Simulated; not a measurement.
A set of 12 reactions (group exchange), with CCSD(T)/CBS values in kJ/mol:

```
                                                                                reaction      ΔE
                                   `[NH2][AlH][OH]` + `[AlH3]` → `[OH][AlH][AlH2]` + NH₃    89.6
                                 `C[Se]CC=N` + `C[O][SnH3]` → `C[O][SnH2][Se]C` + `CC=N`  -125.9
        `C[CH2][GeH]([SiH3])[Cl]` + `BOC[SiH3]` → `[SiH3]BOC[SiH3]` + `C[CH2][GeH2][Cl]`    43.9
   `C[CH2][AlH][AlH2]` + `[CH3][AlH][SiH3]` → `[CH3][Al]([AlH2])[SiH3]` + `C[CH2][AlH2]`    -2.1
      `[SeH][SiH2][SeH]` + `[CH3][AlH][CH]=N` → `[CH3][AlH][C](=N)[SeH]` + `[SiH3][SeH]`    70.2
`CC[N](C)[Ge]([Cl])([Cl])[Cl]` + `CNC(C)C` → `CC(C)[NH][Ge]([Cl])([Cl])[Cl]` + `CCN(C)C`   -14.3
                                                   `C#CC(C)F` + `CCl` → `C#CCCl` + `CCF`     7.6
                          `C[CH2][GeH3]` + `Cl[SiH2]Cl` → `C[SiH](Cl)Cl` + `[CH3][GeH3]`   -65.2
                              `F[SiH](Cl)[S][GeH3]` + CH₄ → `C[SiH](F)Cl` + `[SH][GeH3]`    66.1
                `C[Si](C)(C)O` + `[OH][Al]([F])[Cl]` → `C[Si](C)(C)[Al]([F])[Cl]` + `OO`   577.1
                 `BC/N=C/[SeH]` + `[CH3][GaH][CH3]` → `B[CH2][GaH][CH3]` + `C/N=C/[SeH]`   -41.6
                  `[CH3][SnH]([OH])[F]` + `CC(O)CO` → `[CH3][SnH]([OH])[OH]` + `CC(O)CF`    35.8
```

Isolated molecules relaxed with PBE0-D4/def2-TZVP; ΔE leaves out vibrations. CBS: MP2 limit from def2 TZ/QZ plus the TZ coupled-cluster correction, frozen cores. This one scheme is used for every species. Double bonds are as drawn, so ΔE can hold a change between cis and trans. DFT in def2-TZVPP. Elements past krypton have def2 core potentials. For Ga, Ge, Se, Sn outer-core shells are correlated without core-valence functions, which leaves a few kJ/mol of doubt a bond. Scalar relativity is left out up to krypton. Each species was taken in one conformer, which may not be the lowest.

Give the mean, mean absolute and largest difference (level minus CCSD(T)/CBS, kJ/mol) for: PBE-D4, r2SCAN-D4, PBE0-D4, ωB97X-V, r2SCAN, PBE0, MP2/def2-TZVPP, SCS-MP2/def2-TZVPP, CCSD/def2-TZVPP, CCSD(T)/def2-TZVPP, MP2/def2-QZVPP, HF/CBS(def2), MP2/CBS(def2), CCSD/CBS(def2). (An estimate is asked.)

Computed: 
```
             level  mean  mean absolute  largest
            PBE-D4  -8.1            9.3    -62.1
         r2SCAN-D4  -2.6            3.5    -12.8
           PBE0-D4  -4.6            5.5    -36.3
           ωB97X-V  -1.2            3.8    -21.3
            r2SCAN  -2.7            3.4    -11.6
              PBE0  -4.9            5.8    -33.6
    MP2/def2-TZVPP   3.1            5.2     22.8
SCS-MP2/def2-TZVPP   2.2            3.8     11.9
   CCSD/def2-TZVPP   0.3            2.3     10.4
CCSD(T)/def2-TZVPP  -0.8            3.0     11.8
    MP2/def2-QZVPP   3.7            5.0     28.4
      HF/CBS(def2)   4.6            8.6     39.5
     MP2/CBS(def2)   3.9            5.3     30.0
    CCSD/CBS(def2)   1.1            2.1      8.9
```

The largest T1 diagnostic in the set is 0.015, for `[SiH3]BOC[SiH3]` (customary mark 0.02).

CCSD(T)/CBS is a level of theory with its own doubt, and the functionals carry their triple-zeta basis error, so these figures describe this set and don't rank the functionals.

Wall-clock times of runs on species here (4 to 16 atoms): PBE-D4/def2-TZVPP single point (48 runs), 0.3 to 9.5 s each on 2 to 5 threads, plus one NVIDIA H100 GPU for 4 of the runs; r2SCAN-D4/def2-TZVPP single point (48 runs), 0.6 to 13 s each on 2 to 5 threads, plus one NVIDIA H100 GPU for 4 of the runs; wB97X-V/def2-TZVPP single point (48 runs), 0.75 to 22 s each on 2 to 5 threads, plus one NVIDIA H100 GPU for 4 of the runs; MP2/def2-QZVPP single point (40 runs), 5.5 to 46 s each on 2 to 5 threads, plus one NVIDIA H100 GPU for 7 of the runs; PBE0-D4/def2-TZVP relaxation (48 runs), 0.85 s to 2 min each on 2 to 5 threads, plus one NVIDIA H100 GPU for 7 of the runs; PBE0-D4/def2-TZVP vibrational analysis (39 runs), 1.7 s to 6.7 min each on 2 to 5 threads, plus one NVIDIA H100 GPU for 5 of the runs. They ran on various AMD EPYC, Arm Neoverse and Intel Xeon processors (where recorded). Some hosts and some GPUs were shared, and the program was a development build.
